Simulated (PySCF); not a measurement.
The scaffold ethynyl-X carries different groups X. Isolated molecules, 0 K electronic values unless said otherwise. One relaxed conformer stands for each flexible species; it need not be the lowest. Strings in code marks are SMILES.

Computed with PySCF with PBE-D3(BJ)/def2-TZVP // B3LYP-D3(BJ)/def2-TZVP. Delta-SCF ions had no search for a lower state. 

```
species                               vertical ionisation energy (Delta-SCF) (eV)  HOMO–LUMO gap (eV)  dipole moment (D)  S1 oscillator strength
------------------------------------  -------------------------------------------  ------------------  -----------------  ----------------------
X = silyl (`[SiH3]C#C`)                                                     10.43                6.07               0.37                   0.000
X = methylthio                                                               8.55                4.20               1.61                   0.000
X = boryl (`BC#C`)                                                          10.36                3.51               1.07                   0.000
X = hydroxymethyl (`C(O)C#C`)                                                9.86                 ___                  –                   0.006
X = methylsulfinyl (`C#C[S@@](C)=O`)                                         9.02                3.99               3.46                     ___
X = cyanomethyl (`C#CCC#N`)                                                   ___                 ___               3.62                     ___
```

Some entries are withheld; supply them.


- X = hydroxymethyl (`C(O)C#C`), HOMO–LUMO gap (eV): 5.80
- X = methylsulfinyl (`C#C[S@@](C)=O`), S1 oscillator strength: 0.001
- X = cyanomethyl (`C#CCC#N`), vertical ionisation energy (Delta-SCF) (eV): 10.60
- X = cyanomethyl (`C#CCC#N`), HOMO–LUMO gap (eV): 6.34
- X = cyanomethyl (`C#CCC#N`), S1 oscillator strength: 0.001
